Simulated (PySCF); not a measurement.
# `CO[C@@H]1C[C@@H](C)[C@@H]1C`, C7H14O

Molfile (atoms numbered from 1):
```
C7H14O
     RDKit          3D

 22 22  0  0  0  0  0  0  0  0999 V2000
    2.7927   -0.8612   -0.6204 C   0  0  0  0  0  0  0  0  0  0  0  0
    1.4727   -1.1996   -0.2849 O   0  0  0  0  0  0  0  0  0  0  0  0
    0.5522   -0.1756   -0.5554 C   0  0  2  0  0  0  0  0  0  0  0  0
    0.5069    1.0099    0.4324 C   0  0  0  0  0  0  0  0  0  0  0  0
   -1.0117    0.8067    0.5902 C   0  0  1  0  0  0  0  0  0  0  0  0
   -1.8599    1.8741   -0.0794 C   0  0  0  0  0  0  0  0  0  0  0  0
   -0.9102   -0.5212   -0.1947 C   0  0  2  0  0  0  0  0  0  0  0  0
   -1.0727   -1.7705    0.6514 C   0  0  0  0  0  0  0  0  0  0  0  0
    2.8889   -0.6591   -1.6955 H   0  0  0  0  0  0  0  0  0  0  0  0
    3.1385    0.0204   -0.0676 H   0  0  0  0  0  0  0  0  0  0  0  0
    3.4109   -1.7175   -0.3571 H   0  0  0  0  0  0  0  0  0  0  0  0
    0.6630    0.1564   -1.5993 H   0  0  0  0  0  0  0  0  0  0  0  0
    0.8154    1.9748    0.0345 H   0  0  0  0  0  0  0  0  0  0  0  0
    1.0633    0.7971    1.3430 H   0  0  0  0  0  0  0  0  0  0  0  0
   -1.3374    0.6759    1.6239 H   0  0  0  0  0  0  0  0  0  0  0  0
   -2.9087    1.5846   -0.0695 H   0  0  0  0  0  0  0  0  0  0  0  0
   -1.5501    2.0163   -1.1126 H   0  0  0  0  0  0  0  0  0  0  0  0
   -1.7600    2.8231    0.4439 H   0  0  0  0  0  0  0  0  0  0  0  0
   -1.5715   -0.5759   -1.0618 H   0  0  0  0  0  0  0  0  0  0  0  0
   -2.1014   -1.8547    0.9969 H   0  0  0  0  0  0  0  0  0  0  0  0
   -0.4113   -1.7322    1.5118 H   0  0  0  0  0  0  0  0  0  0  0  0
   -0.8200   -2.6526    0.0694 H   0  0  0  0  0  0  0  0  0  0  0  0
  1  2  1  0
  2  3  1  0
  3  4  1  0
  4  5  1  0
  5  6  1  0
  5  7  1  0
  7  8  1  0
  7  3  1  0
  1  9  1  0
  1 10  1  0
  1 11  1  0
  3 12  1  6
  4 13  1  0
  4 14  1  0
  5 15  1  1
  6 16  1  0
  6 17  1  0
  6 18  1  0
  7 19  1  6
  8 20  1  0
  8 21  1  0
  8 22  1  0
M  END
```

Method used: GIAO revPBE/STO-3G magnetisability, rotational g tensor and spin-rotation constants, non-relativistic, gas phase in PySCF 2.14.0. Geometry: GFN2-xTB.

Give the nuclear spin-rotation constants along the inertial axes (H = +C I·J) beside the isotropic shieldings.

Rotational constants 3.3349, 1.4379, 1.1267 GHz. A star marks the isotopologue with that one atom substituted, in its own axes.
| atom | isotope | Caa (kHz) | Cbb (kHz) | Ccc (kHz) | mean (kHz) | σ (ppm) |
| --- | --- | --- | --- | --- | --- | --- |
| H9 | 1H | -0.354 | -0.140 | 0.006 | -0.163 | 31.4 |
| H10 | 1H | -0.344 | -0.048 | -0.067 | -0.153 | 31.3 |
| H11 | 1H | -0.053 | -0.112 | -0.111 | -0.092 | 30.8 |
| H12 | 1H | -0.354 | -0.115 | 0.001 | -0.156 | 30.8 |
| H13 | 1H | -0.372 | 0.022 | -0.124 | -0.158 | 31.9 |
| H14 | 1H | -0.301 | -0.166 | 0.009 | -0.153 | 31.4 |
| H15 | 1H | -0.325 | -0.128 | -0.018 | -0.157 | 31.9 |
| H16 | 1H | -0.172 | -0.076 | -0.119 | -0.122 | 32.1 |
| H17 | 1H | -0.322 | -0.134 | -0.025 | -0.160 | 32.2 |
| H18 | 1H | -0.302 | -0.068 | -0.082 | -0.151 | 32.1 |
| H19 | 1H | -0.304 | -0.157 | 0.003 | -0.153 | 31.5 |
| H20 | 1H | -0.087 | -0.105 | -0.125 | -0.106 | 32.2 |
| H21 | 1H | -0.319 | -0.149 | -0.006 | -0.158 | 31.9 |
| H22 | 1H | -0.179 | -0.113 | -0.082 | -0.125 | 31.9 |
| C1 | 13C* | 0.303 | 0.162 | 0.151 | 0.206 | 182.8 |
| O2 | 17O* | -0.202 | -0.012 | -0.031 | -0.082 | 351.1 |
| C3 | 13C* | 0.385 | 0.209 | 0.172 | 0.255 | 167.5 |
| C4 | 13C* | 0.226 | 0.148 | 0.119 | 0.164 | 198.1 |
| C5 | 13C* | 0.394 | 0.107 | 0.097 | 0.199 | 197.4 |
| C6 | 13C* | 0.234 | 0.111 | 0.087 | 0.144 | 208.7 |
| C7 | 13C* | 0.257 | 0.176 | 0.121 | 0.185 | 191.2 |
| C8 | 13C* | 0.246 | 0.097 | 0.081 | 0.141 | 211.4 |

For the geometry as given, no vibrational averaging.

Timing: the PySCF run behind this (22 atoms in its input) took 10 s of wall time on one thread of Arm Neoverse V2, with a peak memory of 0.5 GiB. The host was shared with other jobs.
